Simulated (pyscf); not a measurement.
H₃C–BiH₂ + H₃C–ZnH -> BiH₃ + H₃C–Zn–CH₃, a four-centre exchange (singlet surface; Bi–C, H–Zn broken, Bi–H, C–Zn formed). Structures and frequencies: ωB97X-D3(BJ)/def2-SVP in PySCF. Energies in kcal/mol from the separated reactants.

Small-basis levels: PySCF, no dispersion term, spherical d functions. AM1 to PM7: differences of heats of formation from MOPAC, which are fitted to 298 K values and so differ in kind from electronic energies by zero-point and thermal terms. GFN2-xTB: tblite. Cost: rough CPU time at the saddle relative to B3LYP/6-31G*+LANL2DZ, from one job on a shared machine.

```json
[
 {"level": "MP2/6-31G*+LANL2DZ", "barrier": "36.3", "reaction energy": "-2.7", "cost": "0.1"},
 {"level": "BP86/6-31G*+LANL2DZ", "barrier": "29.2", "reaction energy": "-4.0", "cost": "2"},
 {"level": "B3LYP/6-31G*+LANL2DZ", "barrier": "[?]", "reaction energy": "-3.4", "cost": "1"},
 {"level": "M06-2X/6-31G*+LANL2DZ", "barrier": "28.6", "reaction energy": "-2.0", "cost": "3"},
 {"level": "B3LYP/6-311+G**+LANL2DZ", "barrier": "34.2", "reaction energy": "-4.2", "cost": "2"},
 {"level": "PBE/def2-SVP", "barrier": "21.3", "reaction energy": "-7.0", "cost": "3"},
 {"level": "GFN2-xTB", "barrier": "41.7", "reaction energy": "+14.1", "cost": "–"},
 {"level": "PM3", "barrier": "[?]", "reaction energy": "-27.1", "cost": "–"},
 {"level": "PM7", "barrier": "62.3", "reaction energy": "+10.0", "cost": "–"},
 {"level": "ωB97M-D3(BJ)/def2-TZVP", "barrier": "[?]", "reaction energy": "-3.7", "cost": "–"}
]
```

Q: Complete the blanks.

A: 
- B3LYP/6-31G*+LANL2DZ, barrier: 35.1
- PM3, barrier: -41.2
- ωB97M-D3(BJ)/def2-TZVP, barrier: 29.4

Against the last row the barrier runs from -70.6 (PM3) to +32.9 kcal/mol (PM7). At PM3 this geometry lies under both the reactants and the products, so the entry is no barrier of that level: it is a single point on another level's saddle. ωB97M-D3(BJ)/def2-TZVP has limits of its own. On the reactant side the descent ends in an adduct with a Bi–Zn contact, 6.5 kcal/mol under the separated species and 29.6 kcal/mol under the saddle at ωB97X-D3(BJ)/def2-TZVP. On the product side the descent ends in a complex (not fully relaxed), 5.1 kcal/mol under the separated products and 30.4 kcal/mol under the saddle at ωB97X-D3(BJ)/def2-TZVP. At ωB97X-D3(BJ)/def2-TZVP the barrier from the zero used here is 23.1 kcal/mol. One saddle was located; it need not be the lowest between these sides. In the def2 sets elements up to Kr have no core potential. In the def2 sets elements past Kr carry core potentials, without spin-orbit coupling.
